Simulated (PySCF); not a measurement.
## Electron correlation in Mo²⁺ (molybdenum, charge +2)

[Kr] 4d3 5p1, one real determinant (an excited configuration). Calculation: PySCF 2.14, in Sapporo-DKH3-TZP-2012; scalar relativity by spin-free X2C-1e. Frozen: [Ar] 3d10; 12 electrons correlated.

```csv
level,correlation energy (mhartree)
CCSD,-298.91
(T),-7.01
CCSD(T),-305.92
```

Diagnostics: T1 = 0.0069, D1 = 0.0279, largest double amplitude 0.043.

The real determinant used has ⟨L²⟩ near 14 against 20 for a pure G term, so it mixes terms.

Cost of the coupled-cluster step: of the order of 50 core-seconds, for 12 correlated electrons.

The reference is one real determinant that mixes LS terms of this configuration.
